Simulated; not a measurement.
Harmonic frequencies (cm⁻¹) at PBE0-D4/def2-TZVP from the program: 141, 161, 341, 410, 639, 677, 688, 797, 848, 1002, 1158, 1213, 1459, 2242, 2434, 3090, 3144, 3484.

Each molecule was computed in one conformer, which needn't be the lowest.

Which molecule is it?
A. `C#CC[SeH]`
B. `C1=C[Se]C1`
C. `OB(O)[O][Zn][F]`
D. `C#C[Se]C`

A.

Wall times of runs on species here: PBE0-D4/def2-TZVP vibrational analysis (4 runs), 2.3 to 2.6 min each. They ran on 2 to 4 threads of Arm Neoverse V1 or Arm Neoverse V2. Shared hosts; development build.
